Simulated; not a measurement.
Reactions of CH3AlClFS, SMILES `C[S][Al]([F])[Cl]`.

Program: an electronic-structure code. Geometries: PBE0-D4/def2-TZVP. ΔE: electronic, gas phase. CCSD(T)/CBS adds triple-zeta CCSD(T) − MP2 to the extrapolated MP2 energy (def2 sets, frozen cores). This one scheme is used for every species. One conformer a species, not always the lowest.

**Question.** Order these by ΔE at CCSD(T)/CBS, lowest first. (Estimate.)
A. `C[S][Al]([F])[Cl]` + `C[SiH]([AlH2])Cl` → `C[SiH](Cl)[Al]([F])[Cl]` + `C[S][AlH2]`
B. `C[S][Al]([F])[Cl]` + H₂ → `C[S][AlH][Cl]` + H–F
C. `C[S][Al]([F])[Cl]` + `C[Si](C)(C)C` → `C[Si](C)(C)[Al]([F])[Cl]` + `CSC`
D. `C[S][Al]([F])[Cl]` + HCl → `[F][Al]([Cl])[Cl]` + CH₃SH

**Answer.** D (-0.49 eV), A (-0.19 eV), C (+1.54 eV), B (+1.64 eV).

Largest T1 diagnostic: 0.011, for `C[S][AlH2]`.

Wall times of runs on species here: PBE0-D4/def2-TZVP vibrational analysis (12 runs), 0.15 s to 3.6 min each. They ran on 2 to 4 threads of various AMD EPYC, Arm Neoverse and Intel Xeon processors (where recorded), plus one NVIDIA H100 GPU for one of the runs. Some shared hosts and GPUs; development build.
